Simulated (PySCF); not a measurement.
NICS in one family of compounds.

Probes without a nucleus sit at each ring's centroid and 1 Å off its mean plane on both sides; NICS is minus the shielding there, NICSzz its component along the normal. Level: GIAO PBE0/pcSseg-1 (PySCF, non-relativistic, gas phase) on the GFN2-xTB geometries, one conformer each. Atom numbers follow the mapped SMILES.

Question: Order these rings by mean NICS(1)zz, lowest (most negative) first (ppm).
A. ring N4–N5–C6–C7–C8 in `[CH2:1]=[CH:2][CH2:3][n:4]1[n:5][cH:6][cH:7][c:8]1[CH:9]=[CH2:10]`
B. ring C3–C4–C5–N6–N7 in `[CH:1]#[C:2][c:3]1[cH:4][cH:5][n:6][n:7]1[CH2:8][CH:9]=[CH2:10]`
C. ring N4–N5–C6–C7–C8 in `[CH2:1]=[CH:2][CH2:3][n:4]1[n:5][cH:6][cH:7][c:8]1[O:9][CH3:10]`

Answer: B (-29.7), A (-28.3), C (-27.0).

```csv
SMILES,ring,NICS(0),NICS(1),NICS(1)zz,HOMA,rms pucker (Å),ring atoms with four or more neighbours
C#Cc1ccnn1CC=C,5-membered ring with 2 N; formal bonds all aromatic,-13.4,-11.7,-29.7,0.98,0.00,0
C=CCn1nccc1C=C,5-membered ring with 2 N; formal bonds all aromatic,-12.1,-11.2,-28.3,0.97,0.00,0
C=CCn1nccc1OC,5-membered ring with 2 N; formal bonds all aromatic,-13.6,-10.9,-27.0,0.95,0.00,0
```

NICS(0) gives another order. The isotropic NICS(1) gives the same order. HOMA uses Krygowski's 1993 parameters. NICS(1) and NICS(1)zz are means over the two faces.

Timing: 3 timed runs behind this (PBE0/pcSseg-1 NMR shielding; inputs of 18 to 20 atoms) took 54 s to 1.8 min of wall time each, on one thread of Arm Neoverse V1 (where recorded). Some hosts were shared with other jobs.
